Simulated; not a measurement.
Program: an electronic-structure code. Geometries: PBE0-D4/def2-TZVP. ΔE: electronic, gas phase. CCSD(T)/CBS adds triple-zeta CCSD(T) − MP2 to the extrapolated MP2 energy (def2 sets, frozen cores). This one scheme is used for every species. Triplets are unrestricted, without spin–orbit coupling. Each species was taken in one conformer, which may not be the lowest.

`SCBCl` → `[CH2]` (triplet) + `SBCl`  (formal loss of a carbene)

`SCBCl`:

```xyz
8

S     0.732    1.665    0.130
C     0.165   -0.037    0.360
B    -0.649   -0.539   -0.870
Cl   -1.287   -2.163   -0.848
H     1.369    1.798    1.304
H    -0.468   -0.124    1.251
H     1.011   -0.716    0.514
H    -0.872    0.116   -1.841
```

`[CH2]` (triplet):

Cartesian coordinates in Å:
```
C -0.130 0.141 0.198
H 0.660 0.711 -0.266
H -0.529 -0.853 0.068
```

`SBCl`:

Cartesian coordinates in Å:
```
S -0.711 0.726 -0.876
B 0.043 -0.289 0.374
Cl -0.987 -1.090 1.534
H 0.436 1.089 -1.475
H 1.220 -0.437 0.442
```

```csv
species,HF/def2-QZVPP energy (Eh)
`SCBCl`,-922.02236
`[CH2]` (triplet),-38.94055
`SBCl`,-883.00357
```

(1) Work out ΔE.

Largest T1 diagnostic among the species: 0.013.

Results:

(1) ΔE = (-38.94055) + (-883.00357) − (-922.02236) = 0.07824 Eh = +205.4 kJ/mol. CCSD(T)/CBS gives +344.3 kJ/mol.

The D4 term adds +8.9 kJ/mol with B3LYP and +4.9 kJ/mol with PBE0; it sums over pairs of atoms, weighted by their polarisabilities, and B3LYP, whose exchange is more repulsive, gets the larger term. At CCSD(T), def2-SVP lies −33.5 kJ/mol from the extrapolated value and def2-TZVPP −12.9 kJ/mol.

B3LYP here is the variant with VWN-RPA as its local correlation; programs differ in this.

Wall times of runs on species here (3 to 8 atoms): CCSD(T)/def2-SVP single point (3 runs), 0.46 to 3.8 s each; PBE0-D4/def2-TZVP relaxation (3 runs), 2.4 s to 2 min each; PBE0-D4/def2-TZVP vibrational analysis (3 runs), 1.9 s to 2.8 min each; CCSD(T)/def2-QZVPP single point (2 runs), 5.5 s to 5.5 min each. They ran on 2 threads of AMD EPYC 7R13 or Intel Xeon Platinum 8259CL (where recorded). Some hosts were shared, so the times are rough. The program was a development build.
